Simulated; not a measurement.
Results of a calculation; reference values are marked as such.
Task: No4+, 98 electrons, occupied as [Rn] 5f12. Code: a radial shooting solver on a logarithmic mesh with Libxc functionals. Model: non-relativistic Kohn-Sham, PBEsol, spin-unpolarised, spherical densities, point nucleus; relativity is left out, which matters for an element this heavy. Some entries of the table are withheld. Estimate them.

| orbital | occ. | eigenvalue (Ry) | <1/r> (bohr^-1) | r(max) (bohr) |
|---|---|---|---|---|
| 1s | 2 | -9149.154 | 101.4 | 0.009842 |
| 2s | 2 | -1622.867 | 24.16 | 0.05310 |
| 2p | 6 | -1575.868 | 24.21 | 0.04103 |
| 3s | 2 | -425.0824 | 9.601 | 0.1426 |
| 3p | 6 | -401.5267 | 9.574 | 0.1333 |
| 3d | 10 | -357.4632 | 9.539 | 0.1034 |
| 4s | 2 | -115.1298 | 4.440 | 0.3068 |
| 4p | 6 | -103.8475 | 4.370 | 0.3026 |
| 4d | 10 | -82.68855 | 4.236 | 0.2888 |
| 4f | 14 | -53.03898 | 4.036 | 0.2399 |
| 5s | 2 | -27.77372 | 2.131 | 0.6134 |
| 5p | 6 | -23.10546 | (1) | 0.6269 |
| 5d | 10 | -14.76753 | 1.851 | 0.6584 |
| 6s | 2 | -6.14501 | 0.9120 | 1.298 |
| 6p | 6 | -4.77938 | 0.8219 | 1.404 |
| 5f | 12 | -4.72172 | 1.425 | 0.7472 |
| 6d | 0 | (2) | 0.6253 | 1.744 |
| 7s | 0 | -2.18407 | 0.4158 | 2.879 |

Result: 
(1) 5p <1/r> (bohr^-1): 2.044
(2) 6d eigenvalue (Ry): -2.73704

Run time: the run behind this took 0.17 s (wall time) on one thread (processor not recorded).
